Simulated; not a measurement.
AlH2(iPr) (C₃H₉Al). Total charge 0; triplet. Geometry r2SCAN-D4/def2-SVP, that of the neutral singlet; atoms count from 1.

```xyz
13

Al    0.6800   -1.7458    0.3722
H     1.9037   -2.3283   -0.4693
H    -0.1188   -2.7081    1.3623
C     0.2150    0.1700    0.2430
C    -1.2188    0.4991    0.6820
C     0.5506    0.8004   -1.1167
H     0.9016    0.6283    0.9925
H    -1.4532    0.1033    1.6838
H    -1.9636    0.0761   -0.0151
H    -1.3945    1.5907    0.7084
H     0.3934    1.8951   -1.1054
H     1.5961    0.6209   -1.4172
H    -0.0916    0.3983   -1.9203
```

At PBE0-D4/def2-TZVP a singlet of charge 0 lies 4.12 eV below the triplet at the same geometry.

Question: Estimate the Mulliken populations from the PBE0/def2-TZVP orbitals of the program.

Answer: 
```
atom  charge (e)  spin (α − β)
 Al1       -0.17          1.18
  H2       -0.06          0.04
  H3       -0.05          0.05
  C4       -0.10          0.58
  C5       -0.36         -0.02
  C6       -0.36         -0.03
  H7        0.17          0.02
  H8        0.17          0.00
  H9        0.15          0.02
 H10        0.15          0.06
 H11        0.15          0.07
 H12        0.17          0.00
 H13        0.15          0.02
```
Mulliken values and Mayer orders depend strongly on the basis.

Question: Where does the spin sit?

Answer: Summed by element: Al 1.18, H 0.29, C 0.54, of 2 unpaired in all. Largest on single atoms: Al1 1.18, C4 0.58, H11 0.07.

Question: And the Mayer bond orders between bonded heavy atoms (over 0.3)?

Answer: Al1–C4 0.67 (1.98 Å); C4–C5 1.04 (1.54 Å); C4–C6 1.04 (1.54 Å).
